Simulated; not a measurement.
The numbers below are computed, except where a source is named.
All-electron atom: the actinium ion Ac11+ in [Xe] 4f14 5d9.5 6s0.5 (fractional occupations, a model configuration). Code: a radial shooting solver on a logarithmic mesh with Libxc functionals. Model: Dirac Kohn-Sham, AM05, spin-unpolarised, spherical densities, point nucleus; open shells fill j = l - 1/2 first.

Unscreened Slater integrals over Kohn-Sham orbitals (cm^-1). Large and small components are both included. Empty in this configuration: 6p1/2.

\begin{tabular}{lr}
integral & value \\ \hline
F0(6s1/2,6s1/2) & 139640 \\
F0(6s1/2,5d5/2) & 160600 \\
G2(6s1/2,5d5/2) & 30969 \\
F0(6s1/2,5d3/2) & 161570 \\
G2(6s1/2,5d3/2) & 28477 \\
F0(6s1/2,5p3/2) & 165290 \\
G1(6s1/2,5p3/2) & 17914 \\
F0(6s1/2,6p1/2) & 134950 \\
G1(6s1/2,6p1/2) & 93402 \\
F0(5d5/2,5d5/2) & 210950 \\
F2(5d5/2,5d5/2) & 112670 \\
F4(5d5/2,5d5/2) & 77006 \\
F0(5d5/2,5d3/2) & 213680 \\
F2(5d5/2,5d3/2) & 113950 \\
G2(5d5/2,5d3/2) & 113660 \\
G4(5d5/2,5d3/2) & 77688 \\
F0(5d5/2,5p3/2) & 224280 \\
F2(5d5/2,5p3/2) & 118380 \\
G1(5d5/2,5p3/2) & 148520 \\
G3(5d5/2,5p3/2) & 93929 \\
F0(5d5/2,6p1/2) & 152810 \\
G3(5d5/2,6p1/2) & 22286 \\
F0(5d3/2,5d3/2) & 216560 \\
F2(5d3/2,5d3/2) & 115500 \\
F0(5d3/2,5p3/2) & 227750 \\
F2(5d3/2,5p3/2) & 120950 \\
G1(5d3/2,5p3/2) & 153100 \\
G3(5d3/2,5p3/2) & 96883 \\
F0(5d3/2,6p1/2) & 153660 \\
G1(5d3/2,6p1/2) & 22295 \\
F0(5p3/2,5p3/2) & 241350 \\
F2(5p3/2,5p3/2) & 130530 \\
F0(5p3/2,6p1/2) & 156910 \\
G2(5p3/2,6p1/2) & 14761 \\
F0(6p1/2,6p1/2) & 130870 \\
\end{tabular}

Run time: the calculation behind this needed 0.32 s on one thread of Intel Xeon Platinum 8259CL. The host was shared with other jobs.
